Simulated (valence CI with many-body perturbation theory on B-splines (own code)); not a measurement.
# E1 transitions of Es⁸³⁺

Calculated by valence CI with perturbative core correlation (CI+MBPT): six valence electrons over a frozen Dirac-Fock core [Ne], radial functions for each j: 9 s, 9 p, 8 d, 6 f, 3 g, 1 h, with the one-electron correlation potential Σ1 (screened to all orders), the two-electron term Σ2, the three-electron term Σ3, Breit, model QED; selected single and double excitations, second order for the rest, scaled by the run's own slope (own B-spline code, finite nucleus).

The last digits are not significant, and no measured levels were compared; by estimate large intervals hold to a few tenths of a per cent, small ones and those within an open d or f shell to about a per cent. Among the levels kept, up to 1400 cm⁻¹ of a level comes from second order outside the variational space, and about a tenth of that is noise between levels of different J, which matters for small intervals.

Lines 1 to 50 of 204 in falling wavelength, among levels below 2215.9 eV, chosen from the strongest by gf and those to the six lowest levels. Wavelengths and rates use the calculated energies. Electric multipoles are in the length gauge with retardation, E1 and E2 with the static RPA response of the core. Weak lines are less certain than strong ones. Lines between different terms over intervals too small for the method are left out, as are lines whose strength nearly cancels. The highest levels of a list are the least certain.

Levels are named by their leading jj configuration (3d3/2^4 stands for four electrons in 3d with j = 3/2), which in mixed levels can hold well under half, so a name can repeat and another be missing. Letters in brackets count levels of one name in rising energy.

```tsv
λ vac (nm)	Upper	Lower	A (s⁻¹)	S (a.u.)
6.782	(3s 3p1/2^2 3p3/2^2 3d3/2) J=2 [a]	(3s^2 3p1/2 3p3/2^2 3d3/2) J=1 [d]	6.64e+08	5.11e-04
6.094	(3s 3p1/2^2 3p3/2^2 3d3/2) J=2 [a]	(3s^2 3p1/2 3p3/2^2 3d3/2) J=1 [c]	6.85e+08	3.83e-04
5.799	(3s 3p1/2^2 3p3/2^2 3d3/2) J=2 [a]	(3s^2 3p1/2 3p3/2^2 3d3/2) J=2 [c]	1.43e+09	6.88e-04
5.576	(3s 3p1/2^2 3p3/2^2 3d3/2) J=1 [b]	(3s^2 3p1/2 3p3/2^2 3d3/2) J=1 [d]	2.26e+09	5.80e-04
5.440	(3s 3p1/2^2 3p3/2^2 3d3/2) J=3 [a]	(3s^2 3p1/2 3p3/2^2 3d3/2) J=2 [c]	6.87e+09	3.82e-03
5.102	(3s 3p1/2^2 3p3/2^2 3d3/2) J=1 [b]	(3s^2 3p1/2 3p3/2^2 3d3/2) J=1 [c]	2.93e+09	5.77e-04
5.095	(3s 3p1/2^2 3p3/2^2 3d3/2) J=3 [a]	(3s^2 3p1/2 3p3/2^2 3d3/2) J=3 [b]	2.11e+09	9.65e-04
4.972	(3s 3p1/2^2 3p3/2^2 3d3/2) J=4	(3s^2 3p1/2 3p3/2^2 3d3/2) J=3 [b]	1.82e+10	9.95e-03
4.954	(3s 3p1/2^2 3p3/2^2 3d3/2) J=2 [b]	(3s^2 3p1/2 3p3/2^2 3d3/2) J=1 [d]	7.15e+09	2.14e-03
4.894	(3s 3p1/2^2 3p3/2^2 3d3/2) J=1 [b]	(3s^2 3p1/2 3p3/2^2 3d3/2) J=2 [c]	2.46e+09	4.26e-04
4.778	(3s 3p1/2^2 3p3/2^2 3d3/2) J=0	(3s^2 3p1/2 3p3/2^2 3d3/2) J=1 [c]	1.07e+10	5.75e-04
4.688	(3s 3p1/2^2 3p3/2^2 3d3/2) J=3 [a]	(3s^2 3p1/2 3p3/2^2 3d3/2) J=2 [b]	1.07e+09	3.81e-04
4.577	(3s 3p1/2^2 3p3/2^2 3d3/2) J=2 [b]	(3s^2 3p1/2 3p3/2^2 3d3/2) J=1 [c]	1.64e+10	3.87e-03
4.565	(3s 3p1/2^2 3p3/2^2 3d3/2) J=3 [b]	(3s^2 3p1/2 3p3/2^2 3d3/2) J=2 [c]	1.27e+09	4.16e-04
4.515	(3s^2 3p1/2 3p3/2 3d3/2^2) J=2	(3s^2 3p1/2 3p3/2^2 3d3/2) J=3 [b]	2.54e+09	5.76e-04
4.408	(3s 3p1/2^2 3p3/2^2 3d3/2) J=2 [b]	(3s^2 3p1/2 3p3/2^2 3d3/2) J=2 [c]	7.63e+09	1.61e-03
4.403	(3s 3p1/2^2 3p3/2^2 3d3/2) J=2 [c]	(3s^2 3p1/2 3p3/2^2 3d3/2) J=1 [d]	1.34e+10	2.81e-03
4.403	(3s 3p1/2^2 3p3/2^2 3d3/2) J=2 [a]	(3s^2 3p1/2 3p3/2^2 3d3/2) J=3 [a]	6.17e+09	1.30e-03
4.343	(3s 3p1/2^2 3p3/2^3) J=2	(3s^2 3p1/2 3p3/2^3) J=2	2.54e+10	5.13e-03
4.328	(3s 3p1/2^2 3p3/2^2 3d3/2) J=1 [a]	(3s^2 3p1/2 3p3/2^2 3d3/2) J=1 [b]	1.92e+10	2.31e-03
4.319	(3s 3p1/2^2 3p3/2^2 3d3/2) J=3 [a]	(3s^2 3p1/2 3p3/2^2 3d3/2) J=4	4.32e+09	1.20e-03
4.319	(3s 3p1/2^2 3p3/2^2 3d3/2) J=3 [b]	(3s^2 3p1/2 3p3/2^2 3d3/2) J=3 [b]	8.66e+09	2.41e-03
4.276	(3s 3p1/2^2 3p3/2^2 3d3/2) J=1 [b]	(3s^2 3p1/2 3p3/2^2 3d3/2) J=2 [b]	4.15e+09	4.80e-04
4.246	(3s 3p1/2^2 3p3/2^2 3d3/2) J=2 [a]	(3s^2 3p1/2 3p3/2^2 3d3/2) J=2 [a]	3.08e+10	5.81e-03
4.231	(3s 3p1/2^2 3p3/2^2 3d3/2) J=4	(3s^2 3p1/2 3p3/2^2 3d3/2) J=4	3.09e+10	1.04e-02
4.203	(3s 3p1/2^2 3p3/2^2 3d3/2) J=1 [a]	(3s^2 3p1/2 3p3/2^2 3d3/2) J=0	1.36e+10	1.49e-03
4.198	(3s^2 3p1/2 3p3/2 3d3/2^2) J=3	(3s^2 3p1/2 3p3/2^2 3d3/2) J=2 [c]	2.54e+09	6.51e-04
4.193	(3s 3p1/2^2 3p3/2^2 3d3/2) J=3 [a]	(3s^2 3p1/2 3p3/2^2 3d3/2) J=3 [a]	3.31e+10	8.43e-03
4.192	(3s^2 3p1/2 3p3/2 3d3/2^2) J=2	(3s^2 3p1/2 3p3/2^2 3d3/2) J=2 [b]	7.01e+09	1.28e-03
4.181	(3s 3p1/2^2 3p3/2^2 3d3/2) J=1 [c]	(3s^2 3p1/2 3p3/2^2 3d3/2) J=1 [c]	2.02e+10	2.19e-03
4.170	(3s 3p1/2^2 3p3/2^2 3d3/2) J=1 [a]	(3s^2 3p1/2 3p3/2^2 3d3/2) J=2 [a]	1.82e+10	1.96e-03
4.164	(3s 3p1/2^2 3p3/2^3) J=2	(3s^2 3p1/2 3p3/2^3) J=1	4.14e+10	7.37e-03
4.109	(3s 3p1/2^2 3p3/2^2 3d3/2) J=4	(3s^2 3p1/2 3p3/2^2 3d3/2) J=3 [a]	1.65e+10	5.08e-03
4.089	(3s^2 3p1/2 3p3/2^2 3d3/2) J=1 [a]	(3s^2 3p1/2 3p3/2^3) J=2	2.41e+10	2.44e-03
4.067	(3s 3p1/2^2 3p3/2^2 3d3/2) J=2 [a]	(3s^2 3p1/2 3p3/2^2 3d3/2) J=1 [a]	3.67e+10	6.09e-03
4.050	(3s 3p1/2^2 3p3/2^2 3d3/2) J=3 [a]	(3s^2 3p1/2 3p3/2^2 3d3/2) J=2 [a]	2.43e+10	5.58e-03
4.049	(3s^2 3p1/2 3p3/2 3d3/2^2) J=1	(3s^2 3p1/2 3p3/2^2 3d3/2) J=2 [b]	7.36e+10	7.23e-03
4.040	(3s 3p1/2^2 3p3/2^2 3d3/2) J=1 [c]	(3s^2 3p1/2 3p3/2^2 3d3/2) J=2 [c]	1.24e+10	1.21e-03
4.023	(3s 3p1/2^2 3p3/2^2 3d3/2) J=3 [b]	(3s^2 3p1/2 3p3/2^2 3d3/2) J=2 [b]	4.07e+09	9.16e-04
3.997	(3s 3p1/2^2 3p3/2^2 3d3/2) J=1 [a]	(3s^2 3p1/2 3p3/2^2 3d3/2) J=1 [a]	1.13e+10	1.07e-03
3.990	(3s^2 3p1/2 3p3/2 3d3/2^2) J=3	(3s^2 3p1/2 3p3/2^2 3d3/2) J=3 [b]	1.86e+10	4.09e-03
3.971	(3s^2 3p1/2 3p3/2 3d3/2^2) J=4	(3s^2 3p1/2 3p3/2^2 3d3/2) J=3 [b]	8.88e+09	2.47e-03
3.966	(3s 3p1/2^2 3p3/2^2 3d3/2) J=2 [c]	(3s^2 3p1/2 3p3/2^2 3d3/2) J=2 [c]	2.62e+10	4.04e-03
3.929	(3s^2 3p1/2 3p3/2^2 3d3/2) J=1 [a]	(3s^2 3p1/2 3p3/2^3) J=1	1.88e+10	1.69e-03
3.922	(3s^2 3p1/2 3p3/2^2 3d3/2) J=2 [a]	(3s^2 3p1/2 3p3/2^3) J=2	1.02e+10	1.53e-03
3.901	(3s 3p1/2^2 3p3/2^2 3d3/2) J=2 [b]	(3s^2 3p1/2 3p3/2^2 3d3/2) J=2 [b]	5.02e+10	7.36e-03
3.866	(3s 3p1/2^2 3p3/2^2 3d3/2) J=1 [b]	(3s^2 3p1/2 3p3/2^2 3d3/2) J=1 [b]	2.50e+10	2.14e-03
3.797	(3s^2 3p1/2 3p3/2^2 3d3/2) J=3 [a]	(3s^2 3p1/2 3p3/2^3) J=2	9.03e+09	1.71e-03
3.797	(3s^2 3p1/2 3p3/2 3d3/2^2) J=2	(3s^2 3p1/2 3p3/2^2 3d3/2) J=1 [b]	6.73e+09	9.10e-04
3.792	(3s^2 3p1/2 3p3/2^2 3d3/2) J=1 [b]	(3s^2 3p1/2 3p3/2^3) J=2	9.88e+10	7.98e-03
```

Time and hardware: the calculation behind this took 12 min on one thread of Intel Xeon at 2.3 GHz. The host was shared, so the time is rough.
